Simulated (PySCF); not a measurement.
C6H4O.
Structure used (GFN2-xTB), in Å, numbered top down from 1:
```
atom  x, y, z in Å
C1    -1.7082   -3.3247   -0.4059
C2    -1.2949   -2.1980   -0.2912
C3    -0.8332   -0.9302   -0.1614
C4    -0.3996    0.1945   -0.0321
C5     0.0769    1.5405    0.0945
C6     1.4493    1.6236    0.7177
O7    -0.5652    2.4982   -0.2648
H8    -2.0703   -4.3038   -0.5065
H9     1.4304    1.1703    1.7075
H10    1.7586    2.6630    0.7928
H11    2.1614    1.0693    0.1084
```

Level of theory: TDDFT CAM-B3LYP/def2-SVPD, vertical, gas phase, core orbitals frozen in the response in PySCF.

Excitation energies and transition dipoles (atomic units, axes of the coordinates) of those of the lowest 8 singlets that add 0.02 au or more to the mean polarisability:

| state | ΔE (hartree) | μx | μy | μz |
| --- | --- | --- | --- | --- |
| S3 | 0.1679 | -0.177 | -0.701 | -0.037 |
| S6 | 0.2428 | -0.149 | -0.379 | -0.044 |
| S7 | 0.2515 | 0.690 | 2.115 | 0.179 |
| S8 | 0.2721 | 0.650 | 1.442 | 0.203 |

Task: What does each state add to αxx, αyy and αzz, and how do the sums compare with the full static tensor?

Result: Each state adds 2 μα² / ΔE.

| state | αxx (au) | αyy (au) | αzz (au) |
| --- | --- | --- | --- |
| S3 | 0.37 | 5.85 | 0.02 |
| S6 | 0.18 | 1.18 | 0.02 |
| S7 | 3.79 | 35.59 | 0.25 |
| S8 | 3.10 | 15.27 | 0.30 |
| all 8 states | 7.5 | 57.9 | 0.6 |
| full response | 64.3 | 128.5 | 47.8 |
| share (%) | 12 | 45 | 1 |

The rest comes from the higher roots of the same response equations.

Task: Give the full tensor and its principal values.

Result: In au, rows and columns x, y, z:
```
x    64.3  26.8   7.2
y    26.8 128.5   6.9
z     7.2   6.9  47.8
```
Principal values 44.9, 56.6 and 139.1 au; mean 80.2 au (11.89 Å³).

Task: By how much does the contribution of these states grow at 589.3 nm?

Result: With ω = 0.0773 hartree each state's term in the mean polarisability goes from f / ΔE² to f / (ΔE² − ω²), f = (2/3) ΔE |μ|²; the sum over all 8 states goes from 21.99 to 24.53 au, a rise of 2.54 au.

On one thread of an Arm Neoverse V2, on a shared host, this took 22 s and 0.75 GiB of memory at its peak.
